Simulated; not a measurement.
Species: CHNO, SMILES `N=C=O` with one electron removed (charge 1, multiplicity 2), formula CHNO.

Q: How many basis functions does frozen-core CCSD(T)/cc-pVTZ // M06-2X/def2-TZVP run with an electronic-structure code use, how many core orbitals are frozen, and how many electrons are correlated?

A: 104 basis functions and 3 frozen orbitals, which leaves 15 correlated electrons. Core time is of the order of seconds.
